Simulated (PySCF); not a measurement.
One change at a time: excitation energies

Level of theory: PySCF, TDDFT CAM-B3LYP/def2-SVPD, vertical, gas phase, core orbitals frozen in the response. Geometries: GFN2-xTB; one conformer of each isolated species. Triplets are in the Tamm–Dancoff approximation.

Parent: `C#CCC(=C)C=C(F)F`, with lowest singlet excitation energy 6.06 eV, HOMO–LUMO gap 8.44 eV, S1–T1 gap 2.68 eV, mean static polarisability 84.5 au. Its spectrum: 6.06 eV (f 0.572); 6.38 eV (f 0.001); 6.66 eV (f 0.000); 6.85 eV (f 0.000); 6.86 eV (f 0.007).

Question: Give the shifts from the parent for: H on C replaced by F (`C#CCC(=C)C(F)=C(F)F`); H2 added to a C-C multiple bond (`C=CCC(=C)C=C(F)F`); H2 added to a C-C multiple bond (`C#CC[C@@H](C)C=C(F)F`); H2 added to a C-C multiple bond (`C#CCC(=C)CC(F)F`).

Answer: 

| change | SMILES | Δ S1 (eV) | Δ gap (eV) | Δ S1−T1 (eV) | Δ α (au) |
| --- | --- | --- | --- | --- | --- |
| H on C replaced by F | C#CCC(=C)C(F)=C(F)F | -0.21 | -0.18 | -0.11 | +0.3 |
| H2 added to a C-C multiple bond | C=CCC(=C)C=C(F)F | -0.16 | -0.15 | -0.11 | +3.4 |
| H2 added to a C-C multiple bond | C#CC[C@@H](C)C=C(F)F | +0.58 | +1.47 | -0.72 | -2.3 |
| H2 added to a C-C multiple bond | C#CCC(=C)CC(F)F | +0.36 | +1.28 | -0.60 | -3.2 |

S1 falls most with H on C replaced by F (-0.21 eV), and it rises most with H2 added to a C-C multiple bond (+0.58 eV). S1 is simply the lowest singlet of each species and needn't be the same kind of state throughout. Over these 4 changes the shifts of S1 and of the HOMO–LUMO gap correlate with r = 0.99.

Timing: 5 timed runs behind this (TDDFT CAM-B3LYP/def2-SVPD; inputs of 15 to 17 atoms) took 1.9 to 2.3 min of wall time each (median 2.3 min), on one thread of Arm Neoverse N1. The hosts were shared with other jobs, which can slow a run.
